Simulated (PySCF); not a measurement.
CH4N2OSi, SMILES N[SiH2]N=C=O. Heavy atoms are numbered as in [NH2:1][SiH2:2][N:3]=[C:4]=[O:5]. Hydrogens are named by the atom that carries them.

The structure is a stationary point at PBE0-D3(BJ)/def2-SVP. One conformer was computed; it need not be the lowest.

Computed with ωB97X/def2-TZVP (PySCF).

ESP charges are fitted to the potential on shells at 1.4 to 2.0 van der Waals radii. Atomic charges (e), one atom of each kind:

| atom | IAO | Löwdin | meta-Löwdin | Mulliken | ESP fit |
|---|---|---|---|---|---|
| N1 (NH2) | -0.87 | -0.26 | -0.74 | -0.63 | -1.10 |
| Si2 (SiH2) | 1.08 | 0.14 | 0.90 | 0.43 | 0.79 |
| N3 | -0.62 | 0.05 | -0.54 | -0.38 | -0.59 |
| C4 | 0.56 | -0.34 | 0.52 | 0.44 | 0.66 |
| O5 | -0.40 | 0.17 | -0.38 | -0.28 | -0.41 |
| H on N1 | 0.27 | 0.16 | 0.24 | 0.25 | 0.43 |
| H on Si2 | -0.15 | -0.03 | -0.12 | -0.04 | -0.11 |

Problem. Give the Mayer and Wiberg (Löwdin basis) orders of the bonds. (An estimate is asked for; the answer gives what the named calculation found.)

Solution. 
```json
[
 {"bond": "N1–Si2", "Mayer": "1.20", "Wiberg": "1.57"},
 {"bond": "Si2–N3", "Mayer": "0.95", "Wiberg": "1.27"},
 {"bond": "N3–C4", "Mayer": "2.08", "Wiberg": "2.52"},
 {"bond": "C4–O5", "Mayer": "2.06", "Wiberg": "2.84"}
]
```
